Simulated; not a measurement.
The numbers below are computed, except where a source is named.
Species: Mt4+. Configuration: [Rn] 5f14 6d5.

Code: a radial shooting solver on a logarithmic mesh with Libxc functionals. Model: scalar-relativistic Kohn-Sham, LDA (Slater exchange, Perdew-Wang correlation), spin-unpolarised, spherical densities, finite nucleus; Fermi nuclear charge, rms radius 6.02 fm (estimated from 0.836 A^(1/3) + 0.57 fm).

Energy parts (hartree):
part                        energy
total                  -43565.0491
kinetic                 56321.2487
electron-nucleus      -114759.7047
Hartree                 15499.3238
exchange-correlation     -625.9169

Orbitals (lengths in bohr, moments of r in powers of bohr; <r^-3> diverges for s and p1/2; r(max) is where P^2 peaks; r(90%) holds 90 % of the orbital's charge):
orbital  occ.  eigenvalue (hartree)    r(max)  <r^-3>      <r>  r(90%)
1s          2             -6555.604  0.005676       -  0.01034  0.0196
2s          2             -1317.923   0.03621       -  0.04338  0.0685
2p          6             -1010.380   0.03306  101700  0.04307  0.0709
3s          2             -351.5070    0.1043       -   0.1129   0.167
3p          6             -269.1037    0.1120   26450   0.1217   0.182
3d         10             -215.9747   0.09254    2420   0.1120   0.173
4s          2             -99.77089    0.2312       -   0.2411   0.345
4p          6             -73.06834    0.2565    7580   0.2685   0.387
4d         10             -52.84915    0.2592   651.2   0.2772   0.408
4f         14             -33.62720    0.2188   152.6   0.2640   0.402
5s          2             -26.22546    0.4622       -   0.4783   0.673
5p          6             -17.38599    0.5264    2125   0.5507   0.780
5d         10             -10.12493    0.5807   158.9   0.6250   0.902
5f         14              -3.46961    0.6542   25.44   0.7730    1.18
6s          2              -5.75238    0.9304       -   0.9959    1.40
6p          6              -3.46902     1.129   400.5    1.241    1.77
6d          5              -1.71321     1.471   18.69    1.701    2.49

The highest occupied level is 6d at -46.619 eV. The electron density at the nucleus is 3.059e+07 e/bohr^3 (large components only). Summed over all electrons, <r^2> = 48.57 bohr^2, which gives a Langevin (diamagnetic) susceptibility term of -38.5 x 10^-6 cm^3/mol.

Timing: the run behind this took 0.14 s of wall time on one thread (processor not recorded).
